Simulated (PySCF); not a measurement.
Identify the unknown among the candidates.

All candidates are C2H8O4Si2.

| technique | computed result |
| --- | --- |
| Polarisability | 87.9 au [PBE0/def2-SVPD] |
| Triplet | lowest triplet excitation (Tamm–Dancoff): 5.36 eV [TDA PBE0/def2-SVPD] |
| Rotational structure | rotational constants A, B, C: 3.268, 0.544, 0.487 GHz [GFN2-xTB] |
| NMR, other nuclei | isotropic shieldings of nuclei other than C and H, by class: -107 (1 O), 137 (1 O), 282 (1 O), 292 (1 O), 392 (1 Si), 393 (1 Si) ppm [GIAO PBE0/pcSseg-1] |
| 13C NMR | chemical shifts (computed TMS as zero) by class: 174.5 (1 C), 63.3 (1 C) ppm [GIAO PBE0/pcSseg-1] |
| UV, first state | lowest singlet excitation: 5.92 eV (210 nm, f = 0.000) [TDDFT PBE0/def2-SVPD] |
| Dipole | 2.42 D [PBE0/def2-SVPD] |

The electronic properties come from PySCF, for the isolated species, density fitting. Levels stand in brackets. Isolated species at its GFN2-xTB geometry (one conformer only). GFN2-xTB frequencies show an imaginary mode (38i cm⁻¹), so this geometry is no minimum at that level. Each NMR value is the plain mean over a class of atoms that symmetry, rotation or inversion makes alike.

Task: Which candidate is it?
A. `O=C(O)CO[SiH2]O[SiH3]`
B. `O[Si]1(O[SiH3])OCCO1`
C. `O[Si@@H]1OC[C@H](O[SiH3])O1`
D. `O=C(O)C[Si@@H](O)O[SiH3]`

Result: A. It is `O=C(O)CO[SiH2]O[SiH3]`. Numbering: `[O:1]=[C:2]([OH:3])[CH2:4][O:5][SiH2:6][O:7][SiH3:8]`. Its formula, C2H8O4Si2, gives 1 degree of unsaturation: 0 rings and 1 π bond in the structure found. 2 carbons fall into 2 classes; from least to most shielded: carboxylic acid carbon [C2] (174.5 ppm), sp3 carbon bound to oxygen [C4] (63.3 ppm). The other shieldings belong to: -107 ppm, acid carbonyl oxygen [O1]; 137 ppm, acid hydroxyl oxygen [O3]; 282 ppm, silyl ether oxygen [O5]; 292 ppm, siloxane oxygen [O7]; 392 ppm, oxygen-bound silicon [Si6]; 393 ppm, oxygen-bound silicon [Si8]. The optimised geometry has point group C1 and is an asymmetric top.

The others, at the same levels:
- `O=C(O)C[Si@@H](O)O[SiH3]` fails: its computed 13C shifts are 180.6 (1 C), 27.2 (1 C) ppm, rotational constant A is 1.761 GHz (against 3.268 GHz) and smallest rotational constant is 0.835 GHz (against 0.487 GHz).
- `O[Si@@H]1OC[C@H](O[SiH3])O1` fails: its computed 13C shifts are 95.6 (1 C), 75.2 (1 C) ppm, rotational constant A is 2.239 GHz (against 3.268 GHz) and smallest rotational constant is 1.002 GHz (against 0.487 GHz).
- `O[Si]1(O[SiH3])OCCO1` fails: it has 1 carbon class against 2; its computed 13C shifts are 66.2 (2 C) ppm, rotational constant A is 2.247 GHz (against 3.268 GHz) and smallest rotational constant is 0.933 GHz (against 0.487 GHz).

Timing: 8 timed runs behind this (inputs of 16 atoms) took 22 s to 2.3 min of wall time each (median 56 s), on one thread of Arm Neoverse N1 or Arm Neoverse V2. For example: TDDFT PBE0/def2-SVPD, 50 s; PBE0/pcSseg-1 NMR shielding (4 runs), 22 to 57 s each. The times give a sense of scale, and aren't a controlled comparison. The hosts were shared with other jobs.
